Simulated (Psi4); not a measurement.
CBrF₃, charge -1, doublet, at the geometry of the source list (a state made from the parent by changing its charge; the spin is typed, not shown lowest) (a gas-phase anion, which may not be bound at this level). Base run: HF/6-31G (Psi4).

Here is a job for Psi4.
```
memory 2 GB

molecule mol {
-1 2
  F    -0.586600   -0.604900   -1.070200
  C    -0.112600    0.004600   -0.000800
  F    -0.600500   -0.584900    1.073500
  F    -0.516800    1.260100   -0.015100
  Br    1.816600   -0.075000    0.012500
}

set basis 6-31g
set reference uhf

energy('scf')
print_variables()
```

The base run was repeated with changes; each row names its change, and settings that it needs were set with it.

```
change               basis functions       E (Eh)  core-seconds (rough)
-------------------  ---------------  -----------  --------------------
base                              65  -2907.36392                     4
basis = STO-3G                    38  -2875.90895                     4
basis = 3-21G                     59  -2894.31365                     4
basis = pcseg-1                   83  -2908.07864                     5
basis = 6-311G**                 116  -2908.56629                     5
basis = aug-cc-pVDZ              128  -2907.87908                     9
basis = aug-pcseg-1              128  -2908.13344                     8
basis = cc-pVTZ                  163  -2908.70138                    10
basis = def2-TZVPP               172  -2908.67449                    10
basis = def2-TZVPD               214  -2908.70447                    10
basis = aug-cc-pVTZ              243  -2908.73067                    30
basis = def2-QZVP                303  -2908.74408                    20
basis = def2-QZVPP               317  -2908.74413                    20
```

Totals compare only among sets that treat the same electrons; sets with core potentials leave the core out.

Open shells are given as the SCF converged; they aren't shown to be the lowest states, and a large step between rows can be another state.

A gas-phase anion may not be bound at this level; its values then depend on the basis.
